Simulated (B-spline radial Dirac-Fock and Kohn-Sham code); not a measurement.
Relativistic shifts of the levels of Cm⁸⁵⁺

System: the Cm⁸⁵⁺ ion, configuration 1s2 2s2 2p6 3s1.

Both columns are ΔSCF binding energies of the configuration average from a radial B-spline solver: non-relativistic Hartree-Fock with a point nucleus, and Dirac-Fock with a finite nucleus and the Coulomb interaction alone, averaged over the two j levels with weights 2j+1.

| shell | Hartree-Fock (eV) | Dirac-Fock (eV) | shift (eV) | shift (%) |
| --- | --- | --- | --- | --- |
| 2p | 26982.0 | 29184.7 | +2202.63 | +8.16 |
| 3s | 11746.0 | 13577.5 | +1831.50 | +15.59 |

Relativity binds 2p, 3s more strongly, among those listed most of all 3s in relative terms.

Values without a named source are computed, but for edge energies of neutral atoms, which are taken from tables.
